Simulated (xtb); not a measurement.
xtb input (GFN1-xTB):

```bash
xtb mol.xyz --gfn 1 --sp --chrg -1 --uhf 0
```
mol.xyz:
```
5

C      0.55798013    -0.80249177     0.02841444
C     -0.70200109    -0.40341838     0.06593373
F     -1.74277738    -1.28535688     0.18411089
F     -1.29708299     0.83279059     0.00825950
Cl     1.66016877     0.66520926    -0.13514250
```

End of the output:

```
         :::::::::::::::::::::::::::::::::::::::::::::::::::::
         ::                     SUMMARY                     ::
         :::::::::::::::::::::::::::::::::::::::::::::::::::::
         :: total energy             -18.921810305273 Eh    ::
         :: gradient norm              0.039484802489 Eh/a0 ::
         :: HOMO-LUMO gap              4.712061584075 eV    ::
         ::.................................................::
         :: SCC energy               -18.987117608543 Eh    ::
         :: -> electrostatic           0.141101963483 Eh    ::
         :: repulsion energy           0.066597061042 Eh    ::
         :: dispersion energy         -0.001289757773 Eh    ::
         :: halogen bond corr.         0.000000000000 Eh    ::
         :: add. restraining           0.000000000000 Eh    ::
         :: total charge              -1.000000000000 e     ::
         :::::::::::::::::::::::::::::::::::::::::::::::::::::

           -------------------------------------------------
          |                Property Printout                |
           -------------------------------------------------

    * Orbital Energies and Occupations

         #    Occupation            Energy/Eh            Energy/eV
      -------------------------------------------------------------
         1        2.0000           -0.6762057             -18.4005
       ...           ...                  ...                  ...
         3        2.0000           -0.6397690             -17.4090
         4        2.0000           -0.4403867             -11.9835
         5        2.0000           -0.4019123             -10.9366
         6        2.0000           -0.3875159             -10.5448
         7        2.0000           -0.3768317             -10.2541
         8        2.0000           -0.3447616              -9.3814
         9        2.0000           -0.3363833              -9.1535
        10        2.0000           -0.3232122              -8.7951
        11        2.0000           -0.3087484              -8.4015
        12        2.0000           -0.2855357              -7.7698
        13        2.0000           -0.2769409              -7.5359
        14        2.0000           -0.1949324              -5.3044
        15        2.0000           -0.1741892              -4.7399 (HOMO)
        16                         -0.0010241              -0.0279 (LUMO)
Note: The following floating-point exceptions are signalling: IEEE_DENORMAL
normal termination of xtb
        17                          0.0056224               0.1530
        18                          0.1745050               4.7485
        19                          0.1900444               5.1714
        20                          0.1903905               5.1808
        21                          0.2074274               5.6444
        22                          0.2108266               5.7369
        23                          0.2378913               6.4734
        24                          0.3876726              10.5491
        25                          0.8315402              22.6274
      -------------------------------------------------------------
                  HL-Gap            0.1731651 Eh            4.7121 eV
             Fermi-level           -0.0876067 Eh           -2.3839 eV

  Mulliken/CM5 charges         n(s)   n(p)   n(d)
     1C    -0.33002 -0.32753   1.408  2.922  0.000
     2C     0.38492  0.41962   1.027  2.588  0.000
     3F    -0.33303 -0.35205   1.848  5.485  0.000
     4F    -0.32983 -0.34888   1.851  5.479  0.000
     5Cl   -0.39203 -0.39116   1.965  5.417  0.010

Wiberg/Mayer (AO) data.
largest (>0.10) Wiberg bond orders for each atom

 ---------------------------------------------------------------------------
     #   Z sym  total        # sym  WBO       # sym  WBO       # sym  WBO
 ---------------------------------------------------------------------------
     1   6 C    2.954 --     2 C    1.934     5 Cl   0.853     4 F    0.103
     2   6 C    3.690 --     1 C    1.934     3 F    0.867     4 F    0.851
     3   9 F    0.986 --     2 C    0.867
     4   9 F    0.996 --     2 C    0.851     1 C    0.103
     5  17 Cl   0.918 --     1 C    0.853
 ---------------------------------------------------------------------------

Topologies differ in total number of bonds
Writing topology from bond orders to xtbtopo.mol

 dipole moment from electron density (au)
     X       Y       Z
  -0.5902   0.5681  -0.0099  total (Debye):    2.082

           -------------------------------------------------
          | TOTAL ENERGY              -18.921810305273 Eh   |
          | GRADIENT NORM               0.039484802489 Eh/α |
          | HOMO-LUMO GAP               4.712061584075 eV   |
           -------------------------------------------------

------------------------------------------------------------------------
------------------------------------------------------------------------
 total:
 SCF:
```
